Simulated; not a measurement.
C₄H₅NSi, SMILES C1(C#N)[SiH2]CC=1.

The structure is a stationary point at B3LYP-D3(BJ)/def2-SVP. This is a generated structure with no PubChem entry under its InChIKey; it may be hypothetical.

Two levels are set side by side: PBE/def2-SVPD and PBE0/def2-SVPD. Energy differences of separate SCF runs at the same geometry; the states with an electron removed or added have multiplicity 2 and 2. Differences are taken from unrounded values.

```json
[
 {"quantity": "vertical ionisation energy (eV)", "PBE": "9.87"},
 {"quantity": "vertical singlet–triplet gap (eV)", "PBE": "3.60"}
]
```

Problem. These are the PBE values. What does PBE0 give? (An estimate is asked for; the answer gives what the named calculation found.)

Solution. 
```json
[
 {"quantity": "vertical ionisation energy (eV)", "PBE0": "10.02", "PBE minus PBE0": "-0.14"},
 {"quantity": "vertical singlet–triplet gap (eV)", "PBE0": "3.55", "PBE minus PBE0": "0.05"}
]
```

Here PBE gives about what the other level gives.
